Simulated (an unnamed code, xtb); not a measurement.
## C5H10AlF: which of two isomers lies lower

Structure X is `C[C@@H]1CC[CH2][Al]1[F]`, a singlet and structure Y is `[F][Al]1[CH2]CCC[CH2]1`, a singlet. Both are isolated molecules in the gas phase, relaxed with B3LYP-D3(BJ)/def2-SVP; the shapes shown needn't be the lowest conformers.

X (Å):

```xyz
17

C    -0.4365    2.5240    1.1582
C     0.5903    2.1160    0.1004
C    -0.0370    1.6112   -1.2256
C     1.0093    0.9338   -2.1448
C     1.7868   -0.1823   -1.3982
Al    1.8548    0.6386    0.3761
F     2.7310    0.2086    1.7318
H     0.0467    2.9052    2.0720
H    -1.1146    3.3154    0.7895
H    -1.0725    1.6732    1.4577
H     1.2124    3.0020   -0.1467
H    -0.5439    2.4305   -1.7671
H    -0.8267    0.8722   -0.9867
H     0.5160    0.5538   -3.0558
H     1.7235    1.7065   -2.4843
H     1.1873   -1.1119   -1.3661
H     2.7369   -0.4444   -1.8883
```

Y (Å):

```csv
atom,x (Å),y (Å),z (Å)
C,-0.4692,2.6681,-0.8016
C,0.5545,2.1014,-1.8159
C,0.9316,0.6214,-1.6131
C,1.7995,0.3206,-0.3762
C,1.0776,0.4555,0.9870
Al,0.0009,2.0819,0.9983
F,-0.5302,2.8382,2.3932
H,-0.5869,3.7584,-0.9190
H,-1.4703,2.2430,-1.0186
H,0.1727,2.2285,-2.8446
H,1.4833,2.7004,-1.7716
H,1.4772,0.2790,-2.5086
H,0.0098,0.0091,-1.5735
H,2.2176,-0.6966,-0.4800
H,2.6720,1.0000,-0.3970
H,0.3703,-0.3899,1.1098
H,1.7872,0.3625,1.8262
```

Quicker runs give these differences E(Y) − E(X): GFN2-xTB −4.3 kcal/mol; HF/STO-3G −9.8 kcal/mol (at GFN2-xTB geometries); r2SCAN-D4/def2-SVP −5.9 kcal/mol (at GFN2-xTB geometries).

Question: Estimate E(Y) − E(X) at the level CCSD(T)/def2-SVP + ΔMP2/def2-TZVPP.

Answer: Calculated at CCSD(T)/def2-SVP + ΔMP2/def2-TZVPP: E(Y) − E(X) = −5.4 kcal/mol, so structure Y lies lower.

The same difference at several levels:

```tsv
level	geometry	E(Y) − E(X) (kcal/mol)	departure from the last row (kcal/mol)	job, with rough time for the two
GFN2-xTB	GFN2-xTB	−4.3	+1.1	optimisation
HF/STO-3G	GFN2-xTB	−9.8	−4.4	single point, 0.42 s
r2SCAN-D4/def2-SVP	GFN2-xTB	−5.9	−0.4	single point, 4.4 s
B3LYP-D3(BJ)/def2-SVP	B3LYP-D3(BJ)/def2-SVP	−6.3	−0.9	optimisation, 41 s
HF/def2-SVP	B3LYP-D3(BJ)/def2-SVP	−6.4	−1.0	part of the CCSD(T) run
MP2/def2-SVP	B3LYP-D3(BJ)/def2-SVP	−5.4	0.0	part of the CCSD(T) run
CCSD(T)/def2-SVP	B3LYP-D3(BJ)/def2-SVP	−5.6	−0.2	single point
CCSD(T)/def2-SVP + ΔMP2/def2-TZVPP	B3LYP-D3(BJ)/def2-SVP	−5.4		single point, 85 s
```

As drawn, both hold the same kinds of bond in the same numbers. Structure X has 1 methyl group, Y 0. Structure X has a 5-membered ring, Y a 6-membered ring.

None of the levels shown reverses the order. The largest departure from CCSD(T)/def2-SVP + ΔMP2/def2-TZVPP is that of HF/STO-3G, 4.4 kcal/mol. The last row adds to CCSD(T) the change of the MP2 difference between the two basis sets, here +0.2 kcal/mol.

With thermal terms from frequencies at re-optimised GFN2-xTB minima (ideal gas, soft modes damped towards free rotors, one conformer each, 298.15 K, 1 atm): the zero-point term adds +0.1 kcal/mol; ΔH is −5.6 and ΔG −5.2 kcal/mol.

The correlated steps freeze 11 core orbitals. Mirror images aren't counted in ΔG. Run with the unnamed code, xtb 6.7.1; the last row on 4 threads of Arm Neoverse V1 on a shared host.
